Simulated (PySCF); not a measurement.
**Finite-field polarisability of Sb (antimony, neutral)**

[Kr] 4d10 5s2 5p3, high-spin 4S determinant. Calculation: PySCF 2.14, in aug-cc-pVTZ-PP with ECP28MDF (6s5p4d2f, 55 functions); a scalar-relativistic core potential. Frozen: 4s2 4p6 4d10. Energy changes in a uniform field (μhartree):

| axis | F (au) | HF | MP2 | CCSD | CCSD(T) |
| --- | --- | --- | --- | --- | --- |
| x | 0.0021 | -97.644 | -97.533 | -97.629 | -97.834 |
| x | 0.0042 | -390.847 | -390.408 | -390.792 | -391.613 |

Derive α along x at CCSD(T) from the two fields.

With ΔE = −αF²/2 − γF⁴/24, α = −(16 ΔE(F) − ΔE(2F))/(6F²) = 44.36 bohr³.

And the mean polarisability at each level?

HF 44.27, MP2 44.22, CCSD 44.27, CCSD(T) 44.36 bohr³. Reference: 43 ± 2 bohr³ (recommended; Schwerdtfeger and Nagle, table of static dipole polarizabilities (2023 update)).
